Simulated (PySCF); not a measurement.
Isomers of C7H13 (doublet state), one GFN2-xTB conformer each. Single-point energies are computed at B3LYP/pcH-1 (PySCF, gas phase, no added dispersion term), electronic only. GFN2-xTB treats the open shell by occupation alone, and not every SCF solution was tested for stability.

**Question.** Rank them by B3LYP/pcH-1 energy, lowest first (kcal/mol).
A. `[CH2:1]=[CH:2][C:3]([CH3:4])[CH2:5][CH2:6][CH3:7]` (doublet state) with C1–C2–C3–C4 1°, C2–C3–C5–C6 -97°, C3–C5–C6–C7 179°
B. `[CH3:1][CH2:2][C@H:3]1[CH:4][CH2:5][CH2:6][CH2:7]1` (doublet state) with C1–C2–C3–C4 178°, C2–C3–C4–C5 132°, C3–C4–C5–C6 14°, C4–C5–C6–C7 -30°, C5–C6–C7–C3 36°
C. `[CH2:1][C@H:2]([CH2:3][CH3:4])[CH:5]1[CH2:6][CH2:7]1` (doublet state) with H–C1–C2–C3 -149° and 42°, C1–C2–C3–C4 65°, C1–C2–C5–C6 -84°
D. `[CH2:1]=[C:2][C@H:3]([CH3:4])[CH2:5][CH2:6][CH3:7]` (doublet state) with C1–C2–C3–C4 14°, C2–C3–C5–C6 -62°, C3–C5–C6–C7 177°
E. `[CH3:1][CH2:2][CH2:3][C:4]1[CH2:5][C@H:6]1[CH3:7]` (doublet state) with C1–C2–C3–C4 179°, C2–C3–C4–C5 159°
F. `[CH2:1]=[C:2][CH2:3][CH2:4][CH2:5][CH2:6][CH3:7]` (doublet state) with C1–C2–C3–C4 138°, C2–C3–C4–C5 63°, C3–C4–C5–C6 -68°, C4–C5–C6–C7 166°
G. `[CH3:1][CH:2][CH:3]1[CH2:4][CH2:5][CH2:6][CH2:7]1` (doublet state) with C1–C2–C3–C4 -119°, C2–C3–C4–C5 -163°, C3–C4–C5–C6 25°, C4–C5–C6–C7 1°, C5–C6–C7–C3 -26°
H. `[CH2:1]=[CH:2][C@@H:3]([CH3:4])[CH2:5][CH:6][CH3:7]` (doublet state) with C1–C2–C3–C4 124°, C2–C3–C5–C6 67°, C3–C5–C6–C7 90°
I. `[H]/[C:1]=[CH:2]\[C:3]([CH3:4])([CH3:5])[CH2:6][CH3:7]` (doublet state) with C1–C2–C3–C4 -5°, C2–C3–C6–C7 62°
J. `[CH3:1][C@@H:2]1[CH:3][CH2:4][CH2:5][CH2:6][CH2:7]1` (doublet state) with C1–C2–C3–C4 -177°, C2–C3–C4–C5 54°, C3–C4–C5–C6 -54°, C4–C5–C6–C7 58°

**Answer.** J (0.0), A (0.1), B (3.3), G (5.2), H (17.8), D (26.6), C (28.1), E (28.5), I (31.6), F (31.8).

Neighbours under 5.0 kcal/mol apart (C[C@@H]1[CH]CCCC1 and C=C[C](C)CCC; C=C[C](C)CCC and CC[C@H]1[CH]CCC1; CC[C@H]1[CH]CCC1 and C[CH]C1CCCC1; C=[C][C@H](C)CCC and [CH2][C@H](CC)C1CC1; others) can change places with a better method, another conformer or zero-point energy. GFN2-xTB itself gives, in the same order: 0.0, 11.3, 2.4, 3.3, 31.2, 37.9, 30.9, 31.1, 40.5, 38.5. Both levels put the same isomer lowest; measured from each level's own lowest isomer, the values differ by up to 13.4 kcal/mol (C=C[C@@H](C)C[CH]C: 31.2 against 17.8).

Time and hardware: 10 timed runs behind this (inputs of 20 atoms) took 73 s to 2.8 min of wall time each (median 81 s), on one thread of various AMD EPYC, Arm Neoverse and Intel Xeon processors. The hosts were shared with other jobs.
